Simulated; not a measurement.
Reactions of CdH$_{6}$O$_{2}$Si$_{2}$ (`[SiH3][O][Cd][O][SiH3]`).

Program: an electronic-structure code. Geometries: PBE0-D4/def2-TZVP. ΔE: electronic, gas phase. CBS: MP2 limit from def2 TZ/QZ plus the TZ coupled-cluster correction, frozen cores. This one scheme is used for every species. def2 core potentials past Kr. For Br, Cd, Te outer-core shells are correlated without core-valence functions, which leaves a few kJ/mol of doubt a bond. Scalar relativity is left out up to krypton. One conformer a species, not always the lowest.

Order these by ΔE at CCSD(T)/CBS, lowest first. (An estimate is asked.)
A. `[SiH3][O][Cd][O][SiH3]` + `FC[SiH2]Br` → `[SiH3][O][Cd][Br]` + `FC[SiH2]O[SiH3]`
B. `[SiH3][O][Cd][O][SiH3]` + `C#CO` → `[OH][Cd][O][SiH3]` + `C#CO[SiH3]`
C. `[SiH3][O][Cd][O][SiH3]` + `FCCCl` → `FCC([SiH3])Cl` + `[OH][Cd][O][SiH3]`
D. `[SiH3][O][Cd][O][SiH3]` + `[CH3][AlH][TeH]` → `[CH3][AlH][Te][SiH3]` + `[OH][Cd][O][SiH3]`
E. `[SiH3][O][Cd][O][SiH3]` + `N[SiH2]C=O` → `[NH2][Cd][O][SiH3]` + `O=C[SiH2]O[SiH3]`
F. `[SiH3][O][Cd][O][SiH3]` + `O=C[SiH](O)Cl` → `O=C[SiH](Cl)O[SiH3]` + `[OH][Cd][O][SiH3]`
G. `[SiH3][O][Cd][O][SiH3]` + `COB(F)Cl` → `[SiH3][O][Cd][Cl]` + `COB(F)O[SiH3]`

G (-1.49 eV), A (-1.39 eV), E (-0.34 eV), F (+0.01 eV), B (+0.15 eV), D (+0.41 eV), C (+1.21 eV).

Largest T1 diagnostic: 0.016, for `[OH][Cd][O][SiH3]`.

Wall times of runs on species here: PBE0-D4/def2-TZVP vibrational analysis (14 runs), 10 s to 3.4 min each. They ran on 2 to 4 threads of various AMD EPYC, Arm Neoverse and Intel Xeon processors (where recorded), plus one NVIDIA H100 GPU for one of the runs. Some shared hosts and GPUs; development build.
